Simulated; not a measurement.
System: BaF, charge 0, doublet. BaF (SMILES [F][Ba], doublet).
B3LYP-D3(BJ)/def2-TZVP minimum from the program:
```xyz
2

Ba     0.0000     0.0000    -0.3002
F      0.0000     0.0000     1.8681
```
Charge 0, spin multiplicity 2.

Total energies in hartree. Radicals and triplets start from unrestricted determinants; spin-orbit coupling is neglected. Correlated methods leave the cores frozen (noble-gas shells, and filled d and f shells in the p block). Past Kr the def2 sets carry scalar-relativistic core potentials. Where a partner has so few electrons that a lower coupled-cluster level is exact, that level stands in. The restricted determinant of Ba ([Ba], singlet) is unstable towards broken spin symmetry in at least one set run. The spin of BaF ([F][Ba], doublet) was assumed, and the state is the lowest solution found for it.

```csv
species,HF/def2-TZVPP,CCSD(T)/def2-TZVPP,HF/def2-QZVPP,CCSD(T)/def2-QZVPP,CCSDT(Q)/def2-QZVPP
"1: BaF (SMILES [F][Ba], doublet)",-124.66700,-124.94820,-124.67568,-124.98459,-124.98482
2: Ba (singlet),-25.09489,-25.11689,-25.09522,-25.11905,-25.11905
3: F (doublet),-99.41180,-99.62506,-99.41589,-99.65118,-99.65148
```

### Question
Work out the atomisation energy (electronic, to ground-state atoms) in kJ/mol: take Hartree-Fock from def2-QZVPP, extrapolate the CCSD(T) correlation energy as X^-3 (X = 3, 4), and add CCSDT(Q) - CCSD(T) in def2-QZVPP. 1 hartree = 2625.5 kJ/mol.

### Answer

Species 1: correlation (64·(-0.30891) - 27·(-0.28120))/37 = -0.32913; step -0.00023; E1 = -124.67568 + (-0.32913) + (-0.00023) = -125.00504
Species 2: correlation (64·(-0.02383) - 27·(-0.02200))/37 = -0.02517; step +0.00000; E2 = -25.09522 + (-0.02517) + (+0.00000) = -25.12039
Species 3: correlation (64·(-0.23529) - 27·(-0.21326))/37 = -0.25137; step -0.00030; E3 = -99.41589 + (-0.25137) + (-0.00030) = -99.66756
-1·E1 +1·E2 +1·E3 = 0.21709 hartree = 570.0 kJ/mol.
